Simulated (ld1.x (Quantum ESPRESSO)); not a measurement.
Transferability test, TM potential for Pb

Pb (Z = 82), norm-conserving Troullier–Martins (Kleinman–Bylander form), made with ld1.x (Quantum ESPRESSO) 7.5 (PBE, scalar-relativistic). Core [Kr] 4d10 4f14, reference 5s2 5p6 5d10 6s2 6p2. Waves: 5s (bound): rc 1.40 bohr; 5p (bound): rc 1.30 bohr; 5d (bound): rc 1.20 bohr. Local part: all-electron potential smoothed inside 1.25 bohr (lloc = -2). Core correction: Bessel-smoothed model core inside 0.75 bohr.

Occupied shells without a wave of their own: 6p, 6s. They enter only through the test configuration that unscreens the potential, and ld1.x also counts them in the model core charge.

Energies are relative to the spin-unpolarised reference configuration 5s2 5p6 5d10 6s2 6p2; without spin polarisation the order of configurations can differ from experiment.

ld1.x takes every shell without a wave as core, so the model core holds the 6p, 6s electrons as well and exchange and correlation see them twice. This cancels in the reference configuration, but the file is broken for other ones, and its errors say nothing about a proper core correction.

| valence configuration | charge | ΔE all-electron (eV) | error AE − PS (meV) |
| --- | --- | --- | --- |
| 5s2 5p6 5d10 6s2 6p1 | +1 | 6.575 | +346 |
| 5s2 5p6 5d10 6s2 6p0 | +2 | 20.020 | +720 |
| 5s2 5p6 5d10 6s1 6p0 | +3 | 52.430 | +2372 |
| 5s2 5p6 5d9 6s2 6p3 | 0 | 19.325 | -516 |
| 5s2 5p6 5d9 6s2 6p2 | +1 | 27.163 | -16 |
| 5s2 5p6 5d10 6s0 6p4 | 0 | 17.835 | +1856 |
| 5s2 5p6 5d10 6s1 6p2 | +1 | 16.103 | +1382 |

Levels in the configuration 5s2 5p6 5d10 6s1 6p2:

```tsv
level	all-electron (eV)	pseudo (eV)
5s	-153.725	-153.375
5p	-95.394	-95.024
5d	-30.577	-30.240
6s	-20.378	-18.855
6p	-10.697	-10.208
```

The potential misses its own reference levels by up to 1.2 eV, so it is not fit for use.

Run time: the calculation behind this took 2 s of wall time on one thread (processor not recorded).
